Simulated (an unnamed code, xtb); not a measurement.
# Ranking isomers of C7H4F2

4 gas-phase structures of C7H4F2, from a drawn sample of its isomers (lower ones may exist). Each was relaxed with GFN2-xTB:

A. `F/C=C/C#CC#CCF`, a singlet
B. `FC1=CC2=C(C=C1)[C@H]2F`, a singlet
C. `FC1=C2C(=CC=C1)[C@H]2F`, a singlet
D. `FC1(F)C2=CC=CC=C21`, a singlet

Task: Make a reasoned guess at their ranking by r2SCAN-D4/def2-SVP//GFN2-xTB single-point energy.

Result: Calculated order at r2SCAN-D4/def2-SVP//GFN2-xTB: D (0.0), C (20.3), B (22.6), A (207.9) kJ/mol. Less than 1 kcal/mol parts C and B, so the order within that pair means little.

Energies above the lowest of each column, in kJ/mol; the last columns are at r2SCAN-D4/def2-SVP geometries and were run for some of them only (a dash: not run or not comparable):

```
structure  GFN2-xTB  HF/STO-3G  r2SCAN-D4/def2-SVP//GFN2-xTB  r2SCAN-D4/def2-SVP  CCSD(T)/def2-SVP + ΔMP2/def2-TZVPP
        D       0.0        0.0                           0.0                 0.0                                 0.0
        C       0.7       15.7                          20.3                20.3                                20.7
        B       0.2       18.1                          22.6                22.3                                22.1
        A     144.3      195.4                         207.9                   –                                   –
```

Every level run on D puts it lowest or level with the lowest. Frequencies (GFN2-xTB) were run for B, C, D alone. ΔMP2 is the change of the MP2 energy from the smaller to the larger basis.

Over these structures GFN2-xTB departs from r2SCAN-D4/def2-SVP//GFN2-xTB by 18.6 kJ/mol on average once a common shift is removed. The r2SCAN-D4/def2-SVP//GFN2-xTB energy: about 2 s on a shared host (unnamed code, xtb 6.7.1).

Hardware for the timed runs behind this: 4 threads of Arm Neoverse V1. The machines were shared with other jobs. The unnamed code was a development build.
